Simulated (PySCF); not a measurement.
# `CC[C@@H](C)CC(=O)O`, C₆H₁₂O₂

Molfile (atoms numbered from 1):
```
C6H12O2
     RDKit          3D

 20 19  0  0  0  0  0  0  0  0999 V2000
   -2.3824    0.5614    0.1463 C   0  0  0  0  0  0  0  0  0  0  0  0
   -0.9762    0.6189   -0.4287 C   0  0  0  0  0  0  0  0  0  0  0  0
   -0.0276   -0.4649    0.0928 C   0  0  1  0  0  0  0  0  0  0  0  0
   -0.4779   -1.8694   -0.2919 C   0  0  0  0  0  0  0  0  0  0  0  0
    1.3961   -0.2162   -0.3918 C   0  0  0  0  0  0  0  0  0  0  0  0
    2.0697    0.9687    0.2455 C   0  0  0  0  0  0  0  0  0  0  0  0
    1.6451    1.6156    1.1674 O   0  0  0  0  0  0  0  0  0  0  0  0
    3.2539    1.2313   -0.3269 O   0  0  0  0  0  0  0  0  0  0  0  0
   -2.9091   -0.3653   -0.1289 H   0  0  0  0  0  0  0  0  0  0  0  0
   -2.9926    1.4024   -0.2162 H   0  0  0  0  0  0  0  0  0  0  0  0
   -2.3611    0.6186    1.2466 H   0  0  0  0  0  0  0  0  0  0  0  0
   -0.5377    1.6018   -0.1944 H   0  0  0  0  0  0  0  0  0  0  0  0
   -1.0189    0.5496   -1.5318 H   0  0  0  0  0  0  0  0  0  0  0  0
   -0.0114   -0.3863    1.1945 H   0  0  0  0  0  0  0  0  0  0  0  0
   -1.4764   -2.1003    0.1064 H   0  0  0  0  0  0  0  0  0  0  0  0
    0.2151   -2.6326    0.0958 H   0  0  0  0  0  0  0  0  0  0  0  0
   -0.5215   -1.9845   -1.3881 H   0  0  0  0  0  0  0  0  0  0  0  0
    1.4337   -0.0836   -1.4869 H   0  0  0  0  0  0  0  0  0  0  0  0
    2.0440   -1.0865   -0.1870 H   0  0  0  0  0  0  0  0  0  0  0  0
    3.6272    1.9857    0.1543 H   0  0  0  0  0  0  0  0  0  0  0  0
  1  2  1  0
  2  3  1  0
  3  4  1  0
  3  5  1  0
  5  6  1  0
  6  7  2  0
  6  8  1  0
  1  9  1  0
  1 10  1  0
  1 11  1  0
  2 12  1  0
  2 13  1  0
  3 14  1  1
  4 15  1  0
  4 16  1  0
  4 17  1  0
  5 18  1  0
  5 19  1  0
  8 20  1  0
M  END
```

Computed with PySCF, quadratic response CAM-B3LYP/aug-cc-pVDZ first hyperpolarisability, Taylor convention, gas phase. Geometry: PBE0-D3(BJ)/def2-SVP.

(1) Give the tensor of the second harmonic β(−2ω;ω,ω) at 1907 nm in the axes of these coordinates.

Answers

(1) In au, Taylor convention; rows are the first index (the induced dipole):
|  | xx | yy | zz | xy | xz | yz |
| --- | --- | --- | --- | --- | --- | --- |
| x | +10.8 | -34.1 | +4.9 | -11.5 | -11.0 | -13.1 |
| y | -11.5 | +19.8 | +9.9 | -34.1 | -13.1 | +4.3 |
| z | -11.1 | +4.3 | +45.9 | -13.2 | +4.9 | +9.9 |

Norm of βᵢ = ⅓ Σⱼ (βᵢⱼⱼ + βⱼᵢⱼ + βⱼⱼᵢ): 47.0 au, hyper-Rayleigh value 31.0 au.

The PySCF run behind this (20 atoms in its input) took 91 s of wall time on one thread of Arm Neoverse V1, with a peak memory of 1.3 GiB. The host was shared, so the time is rough.
